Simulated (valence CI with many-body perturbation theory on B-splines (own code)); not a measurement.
Lr⁹⁸⁺: calculated level list

Calculated by relativistic CI+MBPT: three valence electrons over a frozen Dirac-Fock core [He], a basis of 11 s, 11 p, 10 d, 8 f, 5 g, 2 h functions for each j, with the one-electron correlation potential Σ1, the two-electron term Σ2, the three-electron term Σ3, Breit, model QED; selected CI, second order for the rest, scaled by the run's own slope (own B-spline code, finite nucleus).

No measured spectrum was set against this ion. As an estimate, large intervals hold to a few tenths of a per cent, small ones and those within an open d or f shell to about a per cent.

Levels 46 to 90 of 195, with energies above the lowest level, (2s^2 2p1/2) J=1/2. "Leading %" is the weight of the configuration and term that name the level; weights of strongly mixed levels are sums over their largest components and can fall short, so below about 35 % the name and the second component can differ from the true leading terms, or belong to a minority configuration. In the jj column 3d3/2^4 stands for four electrons in 3d with j = 3/2. Lifetimes count E1, E2, E3, M1 and M2 decay at the calculated energies, and are blank where another channel may lead or the interval is too uncertain; long ones can be off by a factor of two.

| No. | Configuration | Term | J | E (eV) | Leading % | g | Lifetime | Leading jj |
| --- | --- | --- | --- | --- | --- | --- | --- | --- |
| 46 | 2s2p3s | ²P° | 1/2 | 32095 | 89 | 0.810 | 397 as | 2s 2p3/2 3s (100 %) |
| 47 | 2s2p3p | ²D | 5/2 | 32097 | 44 | 1.259 | 419 as | 2s 2p3/2 3p1/2 (100 %) |
| 48 | 2s2p3p | ⁴P | 3/2 | 32102 | 45 | 1.578 | 1.05 fs | 2s 2p3/2 3p1/2 (100 %) |
| 49 | 2s2p3s | ²P° | 3/2 | 32112 | 82 | 1.344 | 717 as | 2s 2p3/2 3s (100 %) |
| 50 | 2s2p3p | ²P | 1/2 | 32243 | 45 | 1.254 | 343 as | 2s 2p3/2 3p1/2 (99 %) |
| 51 | 2s2p3p | ²D | 3/2 | 32244 | 60 | 0.938 | 520 as | 2s 2p3/2 3p1/2 (99 %) |
| 52 | 2p²3s | ⁴P | 3/2 | 32432 | 88 | 1.617 | 854 as | 2p1/2 2p3/2 3s (100 %) |
| 53 | 2p²3s | ²D | 5/2 | 32445 | 66 | 1.260 | 783 as | 2p1/2 2p3/2 3s (100 %) |
| 54 | 2p²3s | ²P | 1/2 | 32449 | 66 | 1.262 | 447 as | 2p1/2 2p3/2 3s (99 %) |
| 55 | 2p²3s | ²D | 3/2 | 32459 | 64 | 0.902 | 467 as | 2p1/2 2p3/2 3s (99 %) |
| 56 | 2p²3p | ⁴P° | 1/2 | 32533 | 50 | 1.706 | 244 as | 2p1/2 2p3/2 3p1/2 (100 %) |
| 57 | 2p²3p | ⁴D° | 3/2 | 32537 | 53 | 1.083 | 246 as | 2p1/2 2p3/2 3p1/2 (100 %) |
| 58 | 2p²3p | ²F° | 5/2 | 32544 | 51 | 0.993 | 248 as | 2p1/2 2p3/2 3p1/2 (100 %) |
| 59 | 2s²4s | ²S | 1/2 | 32574 | 98 | 1.975 | 1.01 fs | 2s^2 4s (98 %) |
| 60 | 2s²4p | ²P° | 1/2 | 32631 | 98 | 0.641 | 1.71 fs | 2s^2 4p1/2 (98 %) |
| 61 | 2p²3p | ²P° | 3/2 | 32645 | 44 | 1.260 | 249 as | 2p1/2 2p3/2 3p1/2 (99 %) |
| 62 | 2s2p4s | ⁴P° | 1/2 | 32886 | 79 | 2.224 | 1.02 fs | 2s 2p1/2 4s (100 %) |
| 63 | 2s2p4s | ⁴P° | 3/2 | 32924 | 56 | 1.477 | 987 as | 2s 2p1/2 4s (100 %) |
| 64 | 2s2p4p | ⁴D | 1/2 | 32935 | 68 | 0.337 | 926 as | 2s 2p1/2 4p1/2 (100 %) |
| 65 | 2s2p4s | ²P° | 1/2 | 32939 | 90 | 0.729 | 1.03 fs | 2s 2p1/2 4s (100 %) |
| 66 | 2s2p4p | ⁴D | 3/2 | 32973 | 38 | 1.032 | 650 as | 2s 2p1/2 4p1/2 (100 %) |
| 67 | 2s2p4p | ⁴P | 1/2 | 32996 | 41 | 1.728 | 981 as | 2s 2p1/2 4p1/2 (100 %) |
| 68 | 2p²4s | ⁴P | 1/2 | 33431 | 44 | 1.977 | 1.02 fs | 2p1/2^2 4s (98 %) |
| 69 | 2p²4p | ²P° | 1/2 | 33477 | 48 | 0.640 | 477 as | 2p1/2^2 4p1/2 (98 %) |
| 70 | 2s²4p | ²P° | 3/2 | 33518 | 98 | 1.316 | 4.63 fs | 2s^2 4p3/2 (98 %) |
| 71 | 2s²4d | ²D | 3/2 | 33550 | 98 | 0.781 | 298 as | 2s^2 4d3/2 (98 %) |
| 72 | 2s²4d | ²D | 5/2 | 33756 | 98 | 1.184 | 364 as | 2s^2 4d5/2 (98 %) |
| 73 | 2s²4f | ²F° | 5/2 | 33770 | 98 | 0.840 | 698 as | 2s^2 4f5/2 (98 %) |
| 74 | 2s2p4p | ⁴P | 3/2 | 33829 | 31 | 1.362 | 2.05 fs | 2s 2p1/2 4p3/2 (100 %) |
| 75 | 2s2p4d | ⁴F° | 3/2 | 33857 | 57 | 0.688 | 582 as | 2s 2p1/2 4d3/2 (100 %) |
| 76 | 2s²4f | ²F° | 7/2 | 33865 | 98 | 1.127 | 739 as | 2s^2 4f7/2 (98 %) |
| 77 | 2s2p4p | ²D | 5/2 | 33870 | 43 | 1.280 | 4.72 fs | 2s 2p1/2 4p3/2 (100 %) |
| 78 | 2s2p4p | ²D | 3/2 | 33872 | 39 | 1.245 | 1.23 fs | 2s 2p1/2 4p3/2 (100 %) |
| 79 | 2s2p4p | ²P | 1/2 | 33873 | 45 | 1.374 | 894 as | 2s 2p1/2 4p3/2 (100 %) |
| 80 | 2s2p4d | ²F° | 5/2 | 33895 | 39 | 0.962 | 1.10 fs | 2s 2p1/2 4d3/2 (100 %) |
| 81 | 2s2p4d | ²D° | 3/2 | 33902 | 28 | 0.998 | 294 as | 2s 2p1/2 4d3/2 (100 %) |
| 82 | 2s2p4d | ⁴D° | 1/2 | 33906 | 51 | 0.483 | 244 as | 2s 2p1/2 4d3/2 (100 %) |
| 83 | 2s2p4d | ⁴D° | 5/2 | 34065 | 28 | 1.228 | 388 as | 2s 2p1/2 4d5/2 (100 %) |
| 84 | 2s2p4f | ⁴G | 5/2 | 34076 | 42 | 0.845 | 698 as | 2s 2p1/2 4f5/2 (100 %) |
| 85 | 2s2p4d | ²F° | 7/2 | 34103 | 43 | 1.196 | 436 as | 2s 2p1/2 4d5/2 (100 %) |
| 86 | 2s2p4d | ²F° | 5/2 | 34109 | 35 | 1.140 | 386 as | 2s 2p1/2 4d5/2 (100 %) |
| 87 | 2s2p4d | ²P° | 3/2 | 34111 | 40 | 1.161 | 369 as | 2s 2p1/2 4d5/2 (100 %) |
| 88 | 2s2p4f | ²G | 7/2 | 34116 | 42 | 0.951 | 718 as | 2s 2p1/2 4f5/2 (100 %) |
| 89 | 2s2p4f | ⁴G | 5/2 | 34118 | 32 | 0.879 | 691 as | 2s 2p1/2 4f5/2 (100 %) |
| 90 | 2s2p4f | ⁴F | 3/2 | 34119 | 45 | 0.685 | 677 as | 2s 2p1/2 4f5/2 (100 %) |

Run time: the run behind this needed 91 s of wall time on one thread of Arm Neoverse V1. The host was shared, so the time is rough.
